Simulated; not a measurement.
Cartesian coordinates in Å:
```
O 0.8520 2.2728 -0.1752
C 0.1872 1.1584 -0.2737
Cl -1.9813 -1.0918 -1.0870
O 0.5068 0.1452 0.3266
Al -0.3881 -1.6015 0.2818
H 1.6026 2.1498 0.4291
H -0.6786 1.2092 -0.9383
H -0.8494 -1.7392 1.7908
H 0.7488 -2.5029 -0.3541
```

The species carries charge 0 and has multiplicity 1. The bonds changed during the relaxation, so this is another structure than the one it started from.

Question: List the CAM-B3LYP/def2-TZVPP orbital energies in eV (the Gaussian-basis code of the program). (An estimate is asked.)

Answer: The calculation gave: Occupied: -2763.19, -1526.12, -526.08, -524.97, -284.77, -257.99, -196.99, -196.93, -196.91, -114.09, -74.79, -74.70, -74.61, -35.09, -32.58, -23.39, -22.32, -18.81, -18.42, -16.60, -15.13, -13.28, -13.26, -11.99, -10.38, -10.26, -9.96, -8.94. Lowest empty: -0.83, 0.64, 1.64, 2.01, 3.00, 3.50, 3.66, 4.31.
